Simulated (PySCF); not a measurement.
## How the electrostatic solvation energy scales with the dielectric constant

System: H3NSi (SMILES N[SiH]), singlet, at a GFN2-xTB geometry. Level: PBE0/6-31+G* (PySCF). Sums are taken with unrounded values, so a last digit can differ.

IEF-PCM at a fixed geometry gives E(solvent) - E(gas) = -4.16 kcal/mol in water (ε = 78.3553). Other solvents: dimethylsulfoxide (ε = 46.826), acetonitrile (ε = 35.688), chloroform (ε = 4.7113).

Question: Estimate the other solvents by scaling with f(ε) = (ε - 1)/(2ε + 1) (Onsager, for a dipole).

Answer: f = 0.4905 for water; each estimate is -4.16 × f(ε)/0.4905.
| solvent | f(ε) | estimate (kcal/mol) | IEF-PCM run (kcal/mol) |
|---|---|---|---|
| dimethylsulfoxide | 0.4842 | -4.10 | -4.10 |
| acetonitrile | 0.4793 | -4.06 | -4.05 |
| chloroform | 0.3561 | -3.02 | -2.94 |
The scaling leaves out higher multipoles, the cavity's shape and the solute's polarisation. Cavity and dispersion terms are in neither column.
